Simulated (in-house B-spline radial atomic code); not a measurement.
Ionisation energies with and without relativity, with size and susceptibility from the Dirac run. Dirac energy differences include first-order Breit, QED and recoil terms. NIST's values go from ground level to ground level; the uncertainty of those that are theory runs from under 0.1 % in few-electron ions to several per cent in heavy many-electron ones. Computed with a B-spline radial code for spherical atoms: non-relativistic Hartree-Fock and Dirac-Hartree-Fock, averages of the configuration (point nuclei without relativity, finite nuclei with it).

For ions that NIST doesn't list, the configuration is carried over from the isoelectronic series.

```
 ion           configuration     configuration after  ionisation non-relativistic (eV)  ionisation Dirac Breit and QED (eV)  radius at density 0.001 (bohr)  diamagnetic susceptibility (10⁻⁶ cm³/mol)
Fl3+      [Rn] 5f14 6d10 7s1       [Rn] 5f14 6d9 7s1                             53.76                                49.34                           3.498                                    -44.161
Mc3+      [Rn] 5f14 6d10 7s2      [Rn] 5f14 6d10 7s1                                 ?                                    ?                               ?                                          ?
Lv3+  [Rn] 5f14 6d10 7s2 7p1      [Rn] 5f14 6d10 7s2                                 ?                                    ?                               ?                                          ?
Ts3+  [Rn] 5f14 6d10 7s2 7p2  [Rn] 5f14 6d10 7s2 7p1                             32.54                                35.13                            3.93                                    -50.163
Og3+  [Rn] 5f14 6d10 7s2 7p3  [Rn] 5f14 6d10 7s2 7p2                             34.51                                37.35                           3.984                                    -51.951
```

Problem. Fill in the row of Mc3+.

Solution. ionisation non-relativistic (eV): 34.12; ionisation Dirac Breit and QED (eV): 46.52; radius at density 0.001 (bohr): 3.513; diamagnetic susceptibility (10⁻⁶ cm³/mol): -45.063.

Problem. Fill in the row of Lv3+.

Solution. ionisation non-relativistic (eV): 30.57; ionisation Dirac Breit and QED (eV): 32.95; radius at density 0.001 (bohr): 3.794; diamagnetic susceptibility (10⁻⁶ cm³/mol): -47.912.

Time and hardware: 20 timed runs behind this took 0.12 to 2.4 s of wall time each (median 0.95 s), on one thread (processor not recorded).
